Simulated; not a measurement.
Results at the PBE0-D4/def2-TZVP geometry: HOMO energy (ωB97M-V/def2-TZVPP) -9.42 eV; HOMO–LUMO gap (ωB97M-V/def2-TZVPP) 9.21 eV; HOMO energy (PBE/def2-TZVPP) -6.18 eV.

**Question.** Which molecule gave them?
A. `FC([SiH3])[TeH]`
B. `FC[O][GaH][F]`
C. `C#[C][In]([CH3])[I]`
D. `BC[SiH2]Cl`

**Answer.** C. The others give `FC([SiH3])[TeH]`: -8.75, 9.52, -5.59; `FC[O][GaH][F]`: -10.83, 11.95, -6.76; `BC[SiH2]Cl`: -11.05, 11.17, -7.54.

Wall times of runs on species here: PBE0-D4/def2-TZVP vibrational analysis (4 runs), 66 s to 2.9 min each. They ran on 2 to 4 threads of various AMD EPYC, Arm Neoverse and Intel Xeon processors. Shared hosts; development build.
